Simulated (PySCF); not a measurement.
An unknown is described by computed data only.

Elements present: C, Cl, Ga, H and Se. Monoisotopic mass: 283.7956 u.

- Triplet: lowest triplet excitation (Tamm–Dancoff): 5.66 eV [TDA CAM-B3LYP/def2-SVPD]
- NMR, other nuclei: isotropic shieldings of nuclei other than C and H, by class: 904 (3 Cl), 1428 (1 Ga), 1702 (1 Se) ppm [GIAO B3LYP/pcSseg-1 (pcSseg-2 on Ga)]
- XPS: Cl2p3/2 205.2 (×3), C1s 292.0 (×2), Cl1s 2827.8 (×3) eV [ΔSCF SCAN, pcX-2 on the ionised atom, pcseg-1 elsewhere, spin-free X2C, 2p3/2 from a spin–orbit splitting computed afterwards within the 2p shell]
- UV, strongest line: among the 15 lowest singlet transitions: S2 at 6.53 eV (190 nm, f = 0.248) [TDDFT CAM-B3LYP/def2-SVPD]
- Rotational structure: rotational constants A, B, C: 0.879, 0.612, 0.571 GHz [PBE0-D3(BJ)/def2-SVP]
- 13C NMR: chemical shifts (computed TMS as zero) by class: 19.6 (2 C) ppm [GIAO B3LYP/pcSseg-1 (pcSseg-2 on Ga)]

Gas-phase values; electronic properties from PySCF, density fitting. Levels stand in brackets. Geometry: PBE0-D3(BJ)/def2-SVP; no solvent, vibrations or thermal averaging. Relativistic effects, spin–orbit coupling among them, are left out (core-ionisation runs apart) although an element past zinc is present. NMR classes are plain means over equivalent atoms (diastereotopic ones count apart unless rotation or inversion swaps them), as if these changed places fast.

Task: Which formula fits the mass and the elements?

Result: C2H6Cl3GaSe (calculated 283.7956). No other formula that holds each of these elements comes within 0.0003 u with a fitting electron parity and a possible valence count.

Task: Give a SMILES that accounts for the data.

Result: 2 carbons fall into 1 class: carbon bonded to Se and 3 H (19.6 ppm, 2 C). The other shieldings belong to: 904 ppm, chlorine bonded to Ga; 1428 ppm, gallium bonded to 3 Cl and Se; 1702 ppm, selenium bonded to 2 C and Ga. The core levels belong to: Cl2p3/2 205.2 eV, chlorine bonded to Ga; C1s 292.0 eV, carbon bonded to Se and 3 H; Cl1s 2827.8 eV, chlorine bonded to Ga. One atom of each topological class was ionised and stands for its class. No core level of Ga or Se was computed. By its constants the optimised geometry is an asymmetric top. Structure: Ga(SeMe2)Cl3 (`C[Se](C)->[Ga]([Cl])([Cl])[Cl]`). The assignments are read from this structure; whether some other isomer fits the data as well wasn't checked. NMR values of atoms bound to Se lack the spin–orbit term that these neighbours bring.

Time and hardware: 4 timed runs behind this (inputs of 13 atoms) took 34 s to 3.7 min of wall time each, on one thread of Arm Neoverse V1. For example: B3LYP/pcSseg-1 Ga:pcSseg-2 NMR shielding, 58 s; TDDFT CAM-B3LYP/def2-SVPD, 2.2 min; PBE0-D3(BJ)/def2-SVP geometry optimisation, 3.7 min. Each time covers all that its run computed. The hosts were shared, so the times are rough.
